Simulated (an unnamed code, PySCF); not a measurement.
Energy difference 4 R1 + R2 → 3 P1 + P2 + P3, each structure at its B3LYP-D3(BJ)/def2-TZVP stationary point, reached from a drawn start (curvature not checked).
P1: CH4 (SMILES C), charge 0, multiplicity 1.
R1, H2 (SMILES [H][H]) (charge 0, multiplicity 1):
| atom | x (Å) | y (Å) | z (Å) |
|---|---|---|---|
| H | 0.0000 | 0.0000 | 0.3720 |
| H | 0.0000 | 0.0000 | -0.3720 |
P2: HCl (SMILES Cl), charge 0, multiplicity 1.
P3: SiH4 (SMILES [SiH4]), charge 0, multiplicity 1.
R2: C3H9ClSi (SMILES C[Si](C)(C)Cl), charge 0, multiplicity 1.

P less R. No zero-point or thermal terms.

Frozen-core correlation throughout. CBS: X⁻³ extrapolation of the correlation energy, Hartree–Fock from the larger set.

Codes used: unnamed code; PySCF for the D3/D4 terms. Each number belongs to the level named beside it.

Task: What reaction energy does r2SCAN-D4/def2-TZVPP give?

Result: 27 kJ/mol

Task: Give the reaction energy at the level MP2/CBS(cc-pV(T+d)Z, cc-pV(Q+d)Z) + ΔCCSD(T)/cc-pV(T+d)Z.

Result: 20 kJ/mol

Task: What is the computed reaction energy (CCSD(T)/cc-pV(D+d)Z)?

Result: -40 kJ/mol
